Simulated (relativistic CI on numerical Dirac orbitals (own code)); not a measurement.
Electric-dipole lines of Lv LIX

These numbers are calculated, not measured: Dirac-Coulomb-Breit CI, KLI orbitals optimised for each configuration, a model potential for QED, unscaled Slater integrals (own radial code, finite nucleus).

Configurations in the expansion (outside the closed core [Ar] 3d10): 4s²4p⁶4d¹⁰4f¹², 4s²4p⁶4d⁹4f¹³, 4s²4p⁶4d¹⁰4f¹¹5s, 4s²4p⁶4d⁸4f¹⁴, 4s²4p⁶4d¹⁰4f¹⁰5s², 4s²4p⁵4d¹⁰4f¹³, 4s²4p⁶4d¹⁰4f¹¹5p, 4s²4p⁶4d¹⁰4f¹⁰5s5p, 4s²4p⁶4d⁹4f¹²5s, 4s²4p⁶4d⁹4f¹¹5s², 4s²4p⁶4d¹⁰4f¹¹5d, 4s²4p⁶4d⁸4f¹³5s, 4s²4p⁴4d¹⁰4f¹⁴, 4s²4p⁶4d¹⁰4f¹⁰5s5d, 4s²4p⁶4d¹⁰4f¹⁰5p², 4s4p⁶4d¹⁰4f¹³, 4s²4p⁶4d⁹4f¹²5p, 4s²4p⁵4d⁹4f¹⁴, 4s²4p⁶4d¹⁰4f¹¹5f, 4s²4p⁶4d¹⁰4f¹¹6s, 4s²4p⁶4d¹⁰4f¹¹5g, 4s²4p⁶4d⁸4f¹³5d, 4s²4p⁵4d¹⁰4f¹¹5s², 4s²4p⁵4d¹⁰4f¹²5s, 4p⁶4d¹⁰4f¹⁴, 4s²4p⁶4d¹⁰4f¹¹6d, 4s4p⁶4d⁹4f¹⁴, 4s²4p⁶4d¹⁰4f¹¹7s, 4s²4p⁴4d¹⁰4f¹³5s, 4s²4p⁴4d¹⁰4f¹³5p, 4s4p⁵4d¹⁰4f¹⁴, 4p⁶4d¹⁰4f¹³5s. Levels of other configurations are missing.

```tsv
λ vac (Å)	Lower	Upper	A (s⁻¹)	log gf	S velocity/length
18.266	4s²4p⁶4d¹⁰4f¹² ³H4 [11]	4s²4p⁶4d⁹4f¹³ ³G°3 [194]	1.04e+13	0.56	0.77
18.509	4s²4p⁶4d¹⁰4f¹² ¹I6 [9]	4s²4p⁶4d⁹4f¹³ ¹H°5 [184]	8.62e+12	0.69	0.75
18.541	4s²4p⁶4d¹⁰4f¹² ³H5 [5]	4s²4p⁶4d⁹4f¹³ ³G°4 [166]	5.43e+12	0.40	0.76
21.360	4s²4p⁶4d¹⁰4f¹¹5s ³I°7 [15]	4s²4p⁶4d⁹4f¹²5s ³H6 [350]	1.23e+13	1.04	0.88
21.415	4s²4p⁶4d¹⁰4f¹¹5s ⁵I°8 [14]	4s²4p⁶4d⁹4f¹²5s ⁵H7 [338]	1.05e+13	1.03	0.87
21.439	4s²4p⁶4d¹⁰4f¹¹5s ³G°5 [20]	4s²4p⁶4d⁹4f¹²5s ³F4 [356]	9.50e+12	0.77	0.91
21.473	4s²4p⁶4d¹⁰4f¹¹5s ³H°6 [18]	4s²4p⁶4d⁹4f¹²5s ³G5 [354]	7.82e+12	0.77	0.90
21.734	4s²4p⁶4d¹⁰4f¹¹5s ³G°5 [16]	4s²4p⁶4d⁹4f¹²5s ³F4 [336]	6.37e+12	0.61	0.90
21.781	4s²4p⁶4d¹⁰4f¹² ³H6 [1]	4s²4p⁶4d⁹4f¹³ ³G°5 [63]	6.88e+12	0.73	0.73
21.834	4s²4p⁶4d¹⁰4f¹² ³F4 [2]	4s²4p⁶4d⁹4f¹³ ³D°3 [64]	4.68e+12	0.37	0.74
22.025	4s²4p⁶4d¹⁰4f¹¹5s ³G°5 [16]	4s²4p⁶4d⁹4f¹²5s ³G5 [320]	5.42e+12	0.64	0.99
22.210	4s²4p⁶4d¹⁰4f¹² ³H5 [5]	4s²4p⁶4d⁹4f¹³ ³G°4 [92]	3.06e+12	0.31	0.73
22.357	4s²4p⁶4d¹⁰4f¹¹5s ³H°6 [18]	4s²4p⁶4d⁹4f¹²5s ³H6 [300]	4.76e+12	0.67	0.98
22.398	4s²4p⁶4d¹⁰4f¹² ¹I6 [9]	4s²4p⁶4d⁹4f¹³ ³H°5 [99]	2.69e+12	0.35	0.71
22.440	4s²4p⁶4d¹⁰4f¹¹5s ³I°7 [15]	4s²4p⁶4d⁹4f¹²5s ³I7 [263]	2.92e+12	0.52	0.97
22.456	4s²4p⁶4d¹⁰4f¹¹5s ⁵I°8 [14]	4s²4p⁶4d⁹4f¹²5s ⁵I8 [245]	4.14e+12	0.73	0.97
22.550	4s²4p⁶4d¹⁰4f¹² ¹D2 [3]	4s²4p⁶4d⁹4f¹³ ¹D°2 [60]	3.68e+12	0.15	0.78
22.633	4s²4p⁶4d¹⁰4f¹² ³F4 [2]	4s²4p⁶4d⁹4f¹³ ³F°4 [54]	2.66e+12	0.26	0.76
24.752	4s²4p⁶4d¹⁰4f¹¹5s ³H°6 [18]	4s²4p⁶4d¹⁰4f¹¹5p ³I7 [210]	5.32e+12	0.86	1.01
24.759	4s²4p⁶4d¹⁰4f¹¹5s ⁵I°8 [14]	4s²4p⁶4d¹⁰4f¹¹5p ⁵I8 [201]	2.87e+12	0.65	0.96
24.782	4s²4p⁶4d¹⁰4f¹¹5s ³F°4 [24]	4s²4p⁶4d¹⁰4f¹¹5p ³G5 [222]	4.92e+12	0.70	0.99
24.823	4s²4p⁶4d¹⁰4f¹¹5s ³H°6 [30]	4s²4p⁶4d¹⁰4f¹¹5p ⁵H7 [253]	4.15e+12	0.76	1.02
24.829	4s²4p⁶4d¹⁰4f¹¹5s ⁵I°8 [14]	4s²4p⁶4d¹⁰4f¹¹5p ⁵K9 [199]	6.07e+12	1.03	1.03
24.839	4s²4p⁶4d¹⁰4f¹¹5s ⁵I°7 [26]	4s²4p⁶4d¹⁰4f¹¹5p ⁵K8 [234]	3.01e+12	0.68	1.03
24.860	4s²4p⁶4d¹⁰4f¹¹5s ³G°5 [16]	4s²4p⁶4d¹⁰4f¹¹5p ³H6 [203]	3.73e+12	0.65	1.00
24.871	4s²4p⁶4d¹⁰4f¹¹5s ³K°8 [31]	4s²4p⁶4d¹⁰4f¹¹5p ³L9 [254]	6.11e+12	1.03	1.04
24.917	4s²4p⁶4d¹⁰4f¹¹5s ³I°7 [15]	4s²4p⁶4d¹⁰4f¹¹5p ⁵I8 [201]	2.16e+12	0.53	1.02
24.931	4s²4p⁶4d¹⁰4f¹¹5s ³I°7 [15]	4s²4p⁶4d¹⁰4f¹¹5p ³I7 [200]	3.11e+12	0.64	0.96
24.941	4s²4p⁶4d¹⁰4f¹¹5s ³L°9 [49]	4s²4p⁶4d¹⁰4f¹¹5p ³M10 [281]	6.13e+12	1.08	1.05
24.989	4s²4p⁶4d¹⁰4f¹¹5s ³I°7 [15]	4s²4p⁶4d¹⁰4f¹¹5p ³H6 [198]	3.89e+12	0.67	0.92
```

Terms are leading LS components. Brackets give the number of a level in order of energy, since labels repeat. The list gives strong lines, with weight on those to low levels, among the lowest 400 of 9992 levels, so that lines to higher ones, which can be the strongest, are missing. Levels whose partners in the same complex of configurations lie outside the list can be far off, and so can their lines. Rates are taken at the computed energies, electric ones in the length gauge. A velocity-to-length ratio far from 1 marks an uncertain rate.

At this charge energies of transitions that change n are usually good to better than 1 %, and those within a shell (Δn = 0) to a few per cent.

Task: From the table, what is the radiative lifetime of 4s²4p⁶4d¹⁰4f¹¹5p ⁵I8?

Result: The listed rates from this level add up to about 5.03e+12 s⁻¹, 100 % of its decay; with all channels τ = 1.99e-13 s.

LS names give the leading component of a level, which can be under half, so a name can repeat, a term be missing and a line seem to break the LS rules.

Time and hardware: the calculation behind this took 17 s on one thread (processor not recorded).
